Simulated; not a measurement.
C2H4SSi can be A, `C#C[SiH2]S`, or B, `C=C1[SiH2]S1`.

Calculated with an electronic-structure code (gas phase, PBE0-D4/def2-TZVP geometries, no zero-point term in ΔE). CBS: MP2 limit from def2 TZ/QZ plus the TZ coupled-cluster correction, frozen cores. Functionals use def2-TZVPP. B3LYP here is the variant with VWN-RPA as its local correlation; programs differ in this. One conformer a species, not always the lowest.

A:

```xyz
8

C     0.380   -0.974    2.115
C     0.034   -0.468    1.077
Si   -0.482    0.295   -0.490
S     1.296    0.480   -1.657
H     0.686   -1.421    3.033
H    -1.093    1.620   -0.220
H    -1.481   -0.573   -1.159
H     0.659    1.040   -2.700
```

B:

```xyz
8

C    -0.8053    0.2238    1.3791
C     0.0488    0.0750    0.3802
Si    0.5033   -0.2317   -1.3427
S     1.8333    0.1389    0.2578
H    -0.4813    0.4339    2.3930
H    -1.8711    0.1372    1.2009
H     0.4451   -1.5990   -1.9030
H     0.3272    0.8220   -2.3653
```

Q: Which is lower in electronic energy at CCSD(T)/CBS, and by how much? (Estimate.)

A: The calculation gave: A, by 3.3 kcal/mol.

Q: Give E(B) − E(A) in kcal/mol with MP2/def2-TZVPP, B3LYP, BLYP-D4, CCSD(T)/def2-SVP, HF/def2-TZVPP, CCSD(T)/def2-TZVPP, CCSD/def2-TZVPP. (Estimate.)

A: Computed: MP2/def2-TZVPP 3.7, B3LYP 1.7, BLYP-D4 0.4, CCSD(T)/def2-SVP 3.1, HF/def2-TZVPP 11.0, CCSD(T)/def2-TZVPP 3.7, CCSD/def2-TZVPP 5.2. None reverses the order clearly.

Q: Does the order hold for the free energy at 298.15 K (harmonic terms from PBE0-D4)? (An estimate is asked.)

A: The calculation gave: Yes: G(B) − G(A) = +7.0 kcal/mol, for one conformer each.

Largest T1 diagnostic: 0.014.

Leaving LDA and LC-ωPBE aside and taking each functional with its dispersion term where it has one, the values, not all of them listed here, spread over 9.0 kcal/mol, from PBE-D4 to B2PLYP. LDA lies −4.7 kcal/mol from PBE without D4. From PBE to PBE0 (25 % exact exchange), in def2-TZVPP and without D4, E(B) − E(A) moves by +1.4 kcal/mol.

Wall-clock times of runs on species here (8 atoms): BLYP-D4/def2-TZVPP single point (2 runs), 2.3 to 2.4 s each; CCSD(T)/def2-SVP single point (2 runs), 2.6 s each; LC-wPBE/def2-TZVPP single point (2 runs), 3 to 3.2 s each; PBE0-D4/def2-TZVPP single point (2 runs), 3.2 to 3.4 s each; CCSD(T)/def2-TZVPP single point (2 runs), 66 to 69 s each; PBE0-D4/def2-TZVP vibrational analysis (2 runs), 2 to 2.2 min each. They ran on 2 threads of Arm Neoverse V1. The hosts were shared with other jobs. The program was a development build.
